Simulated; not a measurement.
Ra III, configuration [Rn]. Calculated with a radial shooting solver on a logarithmic mesh with Libxc functionals: scalar-relativistic Kohn-Sham, r2SCAN, spin-polarised, spherical densities, finite nucleus; meta-GGA in the generalised Kohn-Sham scheme; Fermi nuclear charge, rms radius 5.7211 fm.

Normalised radial functions P(r) = r R(r), r in bohr:

```
   r/bohr * 5d, o 6p (the largest magnitude, 1.14, reaches the edge; | marks zero, & curves that meet)
0.0007693                             &
 0.001034                             &
 0.001391                             &
  0.00187                             &
 0.002513                             &
 0.003379                             &
  0.00458                             &
 0.006158                             *o
 0.008279                             *o
  0.01113                             * o
  0.01496                             |*o
  0.02012                             |* o
  0.02705                             | *o
  0.03637                             |  o*
  0.04889                             | o   *
  0.06574                             o        *
  0.08838                          o  |         *
   0.1188                        o    |       *
    0.161                           o |*
   0.2165                    *        |   o
   0.2911              *              |      o
   0.3914                    *        | o
   0.5262                      o      |       *
   0.7075                   o         |                       *
   0.9512                            o|                          *
    1.279                             |           o      *
    1.719                             |        *         o
    2.312                             |  *             o
    3.108                             |*       o
    4.178                             *  o
    5.618                             *o
```

5d: eigenvalue -82.943 eV, 2 radial nodes at r = 0.166, 0.461 bohr, <r> = 0.996 bohr, 90 % of the charge inside 1.46 bohr. 6p: eigenvalue -29.107 eV, 4 radial nodes at r = 0.0631, 0.180, 0.419, 0.979 bohr, <r> = 2.06 bohr, 90 % of the charge inside 2.96 bohr.

Timing: the run behind this took 0.26 s on one thread (processor not recorded).
